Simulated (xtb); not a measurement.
The aim was a calculation of F$_{2}$Sb (SMILES [F][Sb+][F]), charge +1, singlet, at a GFN2-xTB geometry with xtb 6.7.1 with GFN2-xTB with ALPB(water).

Here is a job for xtb.
```
$ xtb mol.xyz --gfn 2 --chrg 1 --uhf 0 --json

# file mol.xyz
2

Sb    0.30909700    0.14576016    0.11713826
F    -1.01713081    0.56899201   -1.18080934
F    -0.73441883   -1.39496627    0.51702590
```

What the program printed (banner, timings and long lists left out):

```
   ID    Z sym.   atoms
    1   51 Sb     1
    2    9 F      2

           -------------------------------------------------
          |                Calculation Setup                |
           -------------------------------------------------

           -------------------------------------------------
          |                 G F N 2 - x T B                 |
           -------------------------------------------------

          ...................................................
          :                      SETUP                      :
          :.................................................:
          :  # basis functions                  14          :
          :  # atomic orbitals                  13          :
          :  # shells                            5          :
          :  # electrons                        11          :
          :  max. iterations                   250          :
          :  Hamiltonian                  GFN2-xTB          :
          :  restarted?                      false          :
          :  GBSA solvation                  false          :
          :  PC potential                    false          :
          :  electronic temp.          300.0000000     K    :
          :  accuracy                    1.0000000          :
          :  -> integral cutoff          0.2500000E+02      :
          :  -> integral neglect         0.1000000E-07      :
          :  -> SCF convergence          0.1000000E-05 Eh   :
          :  -> wf. convergence          0.1000000E-03 e    :
          :  Broyden damping             0.4000000          :
          :  net charge                          1          :
          :  unpaired electrons                  0          :
          ...................................................

 iter      E             dE          RMSdq      gap      omega  full diag
   1     -6.4326004 -0.643260E+01  0.225E+01    0.00       0.0  T
   2     -6.4416523 -0.905190E-02  0.709E+00    0.00       1.0  T
   3     -6.4379774  0.367488E-02  0.102E+01    0.00       1.0  T
   4     -6.4662228 -0.282454E-01  0.872E-01    0.00       1.0  T
   5     -6.4670700 -0.847188E-03  0.433E-01    0.00       1.0  T
   6     -6.4671246 -0.546257E-04  0.142E-01    0.00       1.0  T
   7     -6.4671478 -0.231532E-04  0.497E-02    0.00       1.4  T
   8     -6.4671483 -0.561832E-06  0.364E-03    0.00      19.4  T
   9     -6.4671483 -0.859642E-08  0.522E-04    0.00     135.3  T
[...]
         :: total energy              -6.465188016849 Eh    ::
[...]
         6        0.5000           -0.6829770             -18.5847 (HOMO)
         7        0.5000           -0.6829770             -18.5847 (LUMO)
         8                         -0.5553434             -15.1117
         9                         -0.3511973              -9.5566
        10                         -0.3511973              -9.5566
        11                         -0.3224516              -8.7744
        12                         -0.3224516              -8.7744
        13                          0.0312802               0.8512
      -------------------------------------------------------------
                  HL-Gap            0.0000000 Eh            0.0000 eV
             Fermi-level           -0.7140032 Eh          -19.4290 eV

     #   Z          covCN         q      C6AA      α(0)
     1  51 Sb       0.721     1.007   383.338    39.052
     2   9 F        0.721    -0.007     9.428     3.626

 Mol. C6AA /au·bohr⁶  :        500.819328
 Mol. C8AA /au·bohr⁸  :      45928.798219
 Mol. α(0) /au        :         42.677662

Wiberg/Mayer (AO) data.
largest (>0.10) Wiberg bond orders for each atom

 ---------------------------------------------------------------------------
     #   Z sym  total        # sym  WBO       # sym  WBO       # sym  WBO
 ---------------------------------------------------------------------------
     1  51 Sb   1.531 --     2 F    1.531
     2   9 F    1.531 --     1 Sb   1.531
 ---------------------------------------------------------------------------

Topologies differ in total number of bonds
Writing topology from bond orders to xtbtopo.mol

molecular dipole:
                 x           y           z       tot (Debye)
 q only:        0.601       0.270       0.238
   full:        0.994       0.145       0.622       3.002
molecular quadrupole (traceless):
                xx          xy          yy          xz          yz          zz
 q only:        0.276       0.264      -0.098       0.151       0.117      -0.178
  q+dip:        0.513       0.491      -0.162       0.084       0.404      -0.351
   full:       -0.002       1.015       0.799      -1.525       0.918      -0.797

           -------------------------------------------------
          | TOTAL ENERGY               -6.465188016849 Eh   |
          | GRADIENT NORM               0.011017403801 Eh/α |
          | HOMO-LUMO GAP               0.000000000175 eV   |
           -------------------------------------------------

normal termination of xtb
```

**Question.** Find the mistakes and give the fix.

**Answer.** The first line of the XYZ file counts one atom too few, so the last F is dropped, and the command lacks `--alpb water`: the job computes SbF$^{+}$ in the gas phase. The run ends without an error, but with the wrong result: -6.46519 Eh against -11.31565 Eh for the correct input (4.85 Eh, nearly all from the missing atom; the solvation free energy in the correct run is -0.087 Eh). Signs: gap 0.00 eV in place of 2.94 eV; gradient norm 0.011 Eh/bohr in place of 0.001 Eh/bohr. Mend: give the true count and add `--alpb water`.
```diff
-$ xtb mol.xyz --gfn 2 --chrg 1 --uhf 0 --json
+$ xtb mol.xyz --gfn 2 --chrg 1 --uhf 0 --alpb water --json
 # file mol.xyz
-2
+3
```
